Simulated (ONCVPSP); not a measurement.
Pseudopotential generation for polonium: ONCV, LDA (Perdew-Wang 92), scalar-relativistic.

ONCVPSP 4.0.1 input, shortened (lines: element, Z, core and valence counts, functional; n l f; lmax; l rc ep ncon nbas qcut; lloc lpopt rc5 dvloc0; l nproj debl; icmod fcfact rcfact), LDA (Perdew-Wang 92), scalar-relativistic:

```
  Po 84.00   12    3  -001012      upf
    1    0    2.00
    2    0    2.00
    2    1    6.00
    3    0    2.00
    3    1    6.00
    3    2   10.00
    4    0    2.00
    4    1    6.00
    4    2   10.00
    4    3   14.00
    5    0    2.00
    5    1    6.00
    5    2   10.00
    6    0    2.00
    6    1    3.50
    2
    0    1.45    0.00    3    7    4.00
    1    2.40    0.00    4    8    3.90
    2    1.45    0.00    4    9   12.10
    0    5    1.45    0.00
    0    0    1.40
    1    2    2.50
    2    2    0.90
    3    5.00    1.10
```

In the d channel the program set the typed energies aside and used -1.376, 0.250 Ha.

- Cutoffs needed: 72 Ha and 86 Ha (the cutoffs (Ha) at which the residual kinetic energy of the hardest occupied pseudo-wave falls to 1 and 0.1 mHa per electron)
- Ghost test: no bound ghost flagged; no localised positive-energy state flagged
- Largest excitation error: -189 meV (all-electron minus pseudo) for 5d9 6s2 6p5, out of 4 test configurations
- rms error of d²Exc/dni dnj: 4.57 mHa without and 2.60 mHa with the model core

Run time: the ONCVPSP run behind this took 4.2 s on one thread (processor not recorded).
